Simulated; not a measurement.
`NC1CO[SiH2]1` + HBr → `BrC1CO[SiH2]1` + NH₃  (substitution at a C–N bond)

Program: an electronic-structure code. Geometries: PBE0-D4/def2-TZVP. ΔE: electronic, gas phase. CCSD(T)/CBS adds triple-zeta CCSD(T) − MP2 to the extrapolated MP2 energy (def2 sets, frozen cores). This one scheme is used for every species. DFT in def2-TZVPP. B3LYP here is the variant with VWN-RPA as its local correlation; programs differ in this. For Br outer-core shells are correlated without core-valence functions, which leaves a few kJ/mol of doubt a bond. Scalar relativity is left out up to krypton. One conformer a species, not always the lowest.

`NC1CO[SiH2]1`:

Cartesian coordinates in Å:
```
N -0.805 1.383 -0.709
C 0.027 0.613 0.178
C -0.521 -0.667 0.882
O 0.518 -1.628 0.591
Si 1.300 -0.613 -0.479
H -1.188 0.819 -1.456
H -1.577 1.819 -0.221
H 0.471 1.283 0.920
H -0.645 -0.579 1.965
H -1.471 -0.986 0.437
H 2.751 -0.446 -0.198
H 1.140 -0.997 -1.911
```

HBr:

```xyz
2

Br   -0.577    0.205   -0.359
H     0.577   -0.205    0.359
```

`BrC1CO[SiH2]1`:

Z-matrix (Å, degrees):
```
C
C 1 1.544
Si 1 2.287 2 54.9
O 1 1.444 2 101.4 3 3.0
H 1 1.092 2 112.8 3 -115.0
H 1 1.093 2 112.8 3 120.3
Br 2 1.933 1 115.2 3 117.6
H 2 1.086 1 114.1 3 -118.5
H 3 1.483 1 123.3 2 -94.3
H 3 1.487 1 126.8 2 92.8
```

NH₃:

Cartesian coordinates in Å:
```
N 0.009 -0.161 0.231
H -0.232 -0.699 -0.592
H -0.678 0.578 0.314
H 0.901 0.282 0.046
```

**Question.** Is it downhill or uphill in electronic energy at CCSD(T)/CBS, and by how much? (An estimate is asked.)

**Answer.** The calculation gave: Downhill: ΔE = -29.5 kJ/mol.

**Question.** What do these levels give: PBE-D4, PBE0-D4, B3LYP-D4, ωB97X-V, ωB97M-V, B2PLYP, PBE, r2SCAN, SCS-MP2/def2-TZVPP, HF/def2-QZVPP, MP2/CBS(def2), CCSD/CBS(def2)? (An estimate is asked.)

**Answer.** The calculation gave: PBE-D4 -23.7, PBE0-D4 -22.7, B3LYP-D4 -24.9, ωB97X-V -22.5, ωB97M-V -24.2, B2PLYP -26.5, PBE -22.6, r2SCAN -24.6, SCS-MP2/def2-TZVPP -30.9, HF/def2-QZVPP -21.1, MP2/CBS(def2) -35.6, CCSD/CBS(def2) -27.8 kJ/mol.

Largest T1 diagnostic among the species: 0.011.

In def2-TZVPP, CCSD(T) changes the Hartree–Fock value by −5.7 kJ/mol (the triples alone add −1.7 kJ/mol) and MP2 changes it by −11.8 kJ/mol.

Wall-clock times of runs on species here (2 to 12 atoms): PBE0-D4/def2-TZVPP single point (4 runs), 0.46 to 3.7 s each on 2 to 4 threads; B97M-V/def2-TZVPP single point (3 runs), 1.2 to 3.4 s each on 2 to 4 threads; wB97X-V/def2-TZVPP single point (4 runs), 1.1 to 9.5 s each on 2 to 4 threads; PBE0-D4/def2-TZVP relaxation (4 runs), 2.4 to 42 s each on 2 to 4 threads; CCSD(T)/def2-QZVPP single point (2 runs), 6.5 to 10 s each on 2 threads; CCSD(T)/def2-TZVPP single point (4 runs), 0.89 s to 3.9 min each on 2 to 4 threads. They ran on various AMD EPYC, Arm Neoverse and Intel Xeon processors. The hosts were shared, and the program was a development build.
